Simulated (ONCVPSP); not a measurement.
## Scattering properties, ONCV potential for gold

```
Element                 : gold
Generator               : ONCVPSP 4.0.1
Type                    : optimised norm-conserving Vanderbilt (ONCV)
Functional              : PBE
Relativity              : scalar-relativistic
Frozen core             : [Kr] 4d10 4f14 5s2
Valence charge          : 17
Reference configuration : 5p6 5d10 6s1
Partial waves           : 6s: rc 2.20 bohr, ncon 4, nbas 8, qcut 3 1/bohr, 2 projectors, debl 2.4 Ha; 5p: rc 1.80 bohr, ncon 4, nbas 8, qcut 6.4 1/bohr, 3 projectors, debl 1.9 Ha; 5d: rc 2.00 bohr, ncon 3, nbas 7, qcut 8.7 1/bohr, 3 projectors, debl 3.6 Ha
Local potential         : polynomial inside 1.60 bohr (lpopt 5, dvloc0 2 Ha)
Core correction         : Teter function, fcfact 4, rcfact 1
```

In the p channel the program set the typed energies aside and used -2.197, 0.250, 2.150 Ha.

The phase is arctan(r·R′/R) of the radial function R(r), unwrapped; energies in Ha, scanned from -4 to 5 Ha. A pole is an energy at which the radial function vanishes at the test radius. The pseudo phase is shifted by a multiple of π to meet the all-electron one at the reference energy, and phase errors are pseudo minus all-electron; the curves can meet again beyond the range given. Levels narrower than the energy grid can be missing from the lists of poles.

A narrow feature of the pseudo curve, probably an extra level, lies near 0.46 Ha in the s channel; the grid steps over it, so the window and error are not given (n/a).

```json
{"channel": "s", "radius (bohr)": "2.23", "reference energy (Ha)": "-0.21", "poles, all-electron": "-3.96, 1.68", "poles, pseudo": "1.68", "unbroken range about the reference energy with phases within 0.05 rad": "n/a", "phase error 1 Ha above the reference energy (rad)": "n/a"}
{"channel": "p", "radius (bohr)": "1.83", "reference energy (Ha)": "-2.20", "poles, all-electron": "-1.91", "poles, pseudo": "-1.91", "unbroken range about the reference energy with phases within 0.05 rad": "the whole range", "phase error 1 Ha above the reference energy (rad)": "+0.000"}
{"channel": "d", "radius (bohr)": "2.03", "reference energy (Ha)": "-0.25", "poles, all-electron": "0.32", "poles, pseudo": "0.32", "unbroken range about the reference energy with phases within 0.05 rad": "the whole range", "phase error 1 Ha above the reference energy (rad)": "-0.000"}
```

Note: no bound ghost flagged; GHOST(+) flagged for s at 13.4 eV.

Phases in the p channel:

| E (Ha) | all-electron | pseudo |
| --- | --- | --- |
| -3.98 | 1.251 | 1.251 |
| -3.74 | 1.221 | 1.221 |
| -3.50 | 1.179 | 1.179 |
| -3.26 | 1.114 | 1.114 |
| -3.02 | 0.996 | 0.996 |
| -2.78 | 0.715 | 0.715 |
| -2.54 | -0.193 | -0.193 |
| -2.30 | -1.169 | -1.169 |
| -2.06 | -1.478 | -1.478 |
| -1.82 | -1.609 | -1.609 |
| -1.58 | -1.686 | -1.686 |
| -1.34 | -1.743 | -1.743 |
| -1.10 | -1.791 | -1.791 |
| -0.86 | -1.838 | -1.838 |
| -0.62 | -1.886 | -1.886 |
| -0.38 | -1.941 | -1.941 |
| -0.14 | -2.007 | -2.007 |
| 0.10 | -2.092 | -2.092 |
| 0.34 | -2.207 | -2.207 |
| 0.58 | -2.369 | -2.369 |
| 0.82 | -2.609 | -2.609 |
| 1.06 | -2.949 | -2.949 |
| 1.30 | -3.353 | -3.353 |
| 1.54 | -3.714 | -3.714 |
| 1.78 | -3.976 | -3.976 |
| 2.02 | -4.153 | -4.153 |
| 2.26 | -4.274 | -4.274 |
| 2.50 | -4.361 | -4.361 |
| 2.74 | -4.425 | -4.425 |
| 2.98 | -4.475 | -4.475 |
| 3.22 | -4.515 | -4.515 |
| 3.46 | -4.548 | -4.548 |
| 3.70 | -4.575 | -4.575 |
| 3.94 | -4.599 | -4.599 |
| 4.18 | -4.619 | -4.619 |
| 4.42 | -4.637 | -4.637 |
| 4.66 | -4.654 | -4.654 |
| 4.90 | -4.669 | -4.669 |

The ONCVPSP run behind this needed 7.1 s on one thread (processor not recorded).
